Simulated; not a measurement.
Ra IV, 85 electrons, occupied as [Hg] 6p4 6d1 (not the ground configuration). All-electron calculation, scalar-relativistic Kohn-Sham, PW91, spin-polarised, spherical densities, point nucleus; open shells are filled with parallel spins first (spin-orbit coupling, left out, can overturn this in heavy ions). Program: a radial shooting solver on a logarithmic mesh with Libxc functionals.

Unscreened Slater integrals over Kohn-Sham orbitals (cm^-1). They are taken over the spin-up orbitals. Empty in this configuration: 5f.

F0(6d,6d): 72045
F2(6d,6d): 39262
F4(6d,6d): 26668
F0(6d,6p): 81816
F2(6d,6p): 40286
G1(6d,6p): 43440
G3(6d,6p): 27721
F0(6d,6s): 85357
G2(6d,6s): 21972
F0(6d,5d): 91119
F2(6d,5d): 21737
F4(6d,5d): 9629.7
G0(6d,5d): 4300.5
G2(6d,5d): 5630.5
G4(6d,5d): 4792.9
F0(6d,5f): 82840
F2(6d,5f): 35040
F4(6d,5f): 20958
G1(6d,5f): 28315
G3(6d,5f): 20219
G5(6d,5f): 14992
F0(6p,6p): 100050
F2(6p,6p): 55221
F0(6p,6s): 108320
G1(6p,6s): 68645
F0(6p,5d): 121270
F2(6p,5d): 41203
G1(6p,5d): 13314
G3(6p,5d): 12403
F0(6p,5f): 103400
F2(6p,5f): 51131
G2(6p,5f): 41590
G4(6p,5f): 29525
F0(6s,6s): 120320
F0(6s,5d): 141260
G2(6s,5d): 26138
F0(6s,5f): 114390
G3(6s,5f): 41181
F0(5d,5d): 198780
F2(5d,5d): 105340
F4(5d,5d): 71419
F0(5d,5f): 136190
F2(5d,5f): 57261
F4(5d,5f): 34783
G1(5d,5f): 62267
G3(5d,5f): 37883
G5(5d,5f): 26787
F0(5f,5f): 109610
F2(5f,5f): 53584
F4(5f,5f): 34327
F6(5f,5f): 24929

Derived for the open shells (J is the average intra-shell exchange parameter used in DFT+U). 6p: J = F2/5 = 11040 cm^-1. 6d: Racah B = F2/49 - 5 F4/441 = 498.9 cm^-1, C = 35 F4/441 = 2117 cm^-1, C/B = 4.24, F4/F2 = 0.679, J = (F2 + F4)/14 = 4709 cm^-1.

Time and hardware: the calculation behind this needed 0.5 s (wall time) on one thread (processor not recorded).
